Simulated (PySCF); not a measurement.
Relativistic effects on the NMR shieldings of Au(CO)Me, C2H3AuO

Bonds: Au1-C2 1.964 Å, Au1-C4 2.046 Å, C2-O3 1.131 Å. C4 carries H5, H6, H7.

Level of theory for the GIAO shieldings: PBE0/pcJ-1 (dyall-v2z on Au), no solvent, finite nuclei, structure from PBE0-D3(BJ)/def2-SVP (PySCF integrals, density fitting).

Equivalent atoms are averaged.

Isotropic shieldings, Schrödinger Hamiltonian:
```tsv
atoms	σ (ppm)
Au1	6219
O3	-42.5
C2	15.8
C4	204.6
H5/H6/H7	31.92
```

(1) Give the shieldings of the two-component calculation and the changes.

(2) How much does spin–orbit coupling lower the total energy, and what happens to the HOMO–LUMO gap?

## Answers

(1) 
| atoms | place against the nearest atom past Zn | scalar change | spin change | σ, full (ppm) |
| --- | --- | --- | --- | --- |
| Au1 | itself | -92 | +4491 | 10618 |
| O3 | 2 bonds away | +29.7 | -3.8 | -16.6 |
| C2 | bonded | +1.7 | -34.0 | -16.6 |
| C4 | bonded | -14.7 | -7.8 | 182.1 |
| H5/H6/H7 | 2 bonds away | -0.59 | -0.96 | 30.37 |

Scalar change: spin-free X2C less non-relativistic. Spin change: spin–orbit X2C less spin-free X2C; at a heavy nucleus it also holds the spin-dependent field terms, which shield all compounds of the element alike (a few ppm at F already). Among H and C the largest spin change is at C2 (bonded): deshielded by 34.0 ppm, so its chemical shift rises against a spin-free estimate.

(2) With screened-nuclear spin–orbit coupling the energy falls by 516.1 eV, nearly all of it in the cores of the heavy atoms; the gap goes from 5.52 to 5.42 eV.

Timing: 3 timed runs behind this (PBE0/pcJ-1 Au:dyall-v2z NMR shielding; inputs of 7 atoms) took 35 s to 2.3 min of wall time each, on one thread of AMD EPYC 9R45. The hosts were shared with other jobs, which can slow a run.
